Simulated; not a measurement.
Input (PBE0/STO-3G):

Input:
```yaml
crystal:
  periodic: [false, false, false]
  atoms:
    - {symbol: Ga, position_ang: [0.84161737, 0.39348325, 0.27558982]}
    - {symbol: I, position_ang: [-0.57027994, 1.57854338, -1.50881812]}
    - {symbol: I, position_ang: [0.07801318, -1.80869395, 1.34762407]}
basis:
  gaussian:
    orbitals: STO-3G
hamiltonian:
  xc: {name: PBE0}
magnetization: {spin_polarized: true, initial_magnetization: 1}
```

End of the output:

```
WARN dft: RAYON_NUM_THREADS=1 ignored (pool sized by the plan → 1); use --threads N
Functional definition: PBE0
integrals: 0.02 GiB planned
737 factors; integrals over basis functions are off by at most 2.3e-5 eV
mean field: 0.92 GiB planned
mean field evaluation 1: about -424243.9416 eV, gradient 9.2e1 eV
mean field evaluation 2: about -424568.2804 eV, gradient 4.4e1 eV
mean field evaluation 4: about -424692.0896 eV, gradient 1.2e1 eV
mean field evaluation 8: about -424694.0980 eV, gradient 4.1e0 eV
mean field evaluation 16: about -424694.5293 eV, gradient 1.4e0 eV
mean field evaluation 32: about -424672.7885 eV, gradient 2.8e1 eV
mean field evaluation 64: about -424694.5546 eV, gradient 2.0e0 eV
mean field -424694.75206529 eV, -15607.2442699573 hartree, gradient 8.0e-6 eV, S^2 0.756021; 6 other end points of the search recorded, 0 dependent functions left out
reference -424694.75207936 eV, -15607.2442704744 hartree; 69, 68 occupied and 3, 4 virtual orbitals, 737 factors
Total energy: -424694.75207936 eV, -15607.2442704744 hartree
```
